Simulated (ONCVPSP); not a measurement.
## Which change was made? (Pu, ONCV)

Pu (Z = 94), optimised norm-conserving Vanderbilt (ONCV), made with ONCVPSP 4.0.1 (PBE, scalar-relativistic). Core [Xe] 4f14 5d10, reference 5f6 6s2 6p6 7s1.5 (charge +0.5). Waves: 6s+7s: rc 2.40 bohr, ncon 4, nbas 8, qcut 6 1/bohr, 2 projectors; 6p: rc 1.90 bohr, ncon 4, nbas 7, qcut 4.1 1/bohr, 2 projectors, debl 1 Ha; d scattering state at 0.42 Ha: rc 2.55 bohr, ncon 3, nbas 6, qcut 4.5 1/bohr, 2 projectors, debl 1 Ha; 5f: rc 1.30 bohr, ncon 4, nbas 8, qcut 9.4 1/bohr, 1 projector. Local part: polynomial inside 0.95 bohr (lpopt 5, dvloc0 0 Ha). Core correction: polynomial model core, fcfact 0.45.

In the d channel the program set the typed energies aside and used 0.050, 1.050 Ha.

Cutoffs, loose and tight: the cutoffs (Ha) at which the residual kinetic energy of the hardest occupied pseudo-wave falls to 1 and 0.1 mHa per electron. They do not see the model core or the augmentation charge, which bear on the density cutoff. Test errors are all-electron minus pseudo excitation energies from the reference, over the configurations 5f6 6s2 6p6 7s2; 5f6 6s2 6p6 7s1; 5f6 6s2 6p6 7s0; 5f6 6s2 6p6 7s1 7p1; variants that change the core or the reference have their own tests.

The base gives: outcome: generated, projector energies reset by the program; cutoff, loose: 69 Ha; cutoff, tight: 155 Ha; bound ghosts: s, p, d; GHOST(+) flags above zero: s; largest test error (meV): -11.

(1) After one change the result is: outcome: failed: ERROR pspot: first pseudo wave function has node, program will stop. Which change was it?
A. s: qcut 3.9; p: qcut 2.7; d: qcut 3; f: qcut 6.2
B. s: qcut 6.5; p: qcut 4.5; d: qcut 4.9; f: qcut 10.2
C. s: qcut 5.6; p: qcut 3.8; d: qcut 4.2; f: qcut 8.8

Answers

(1) A. The others give: s: qcut 5.6; p: qcut 3.8; d: qcut 4.2; f: qcut 8.8 → outcome: generated, projector energies reset by the program; cutoff, loose: 135 Ha; cutoff, tight: 163 Ha; bound ghosts: s, p, d; GHOST(+) flags above zero: s, f; largest test error (meV): -11 | s: qcut 6.5; p: qcut 4.5; d: qcut 4.9; f: qcut 10.2 → outcome: generated, projector energies reset by the program; cutoff, loose: 50 Ha; cutoff, tight: 130 Ha; bound ghosts: s, p, d; GHOST(+) flags above zero: none; largest test error (meV): -11.

Time and hardware: 4 timed runs behind this (1 unconverged or failed) lasted 1.2 to 4.7 s of wall time each, on one thread (processor not recorded).
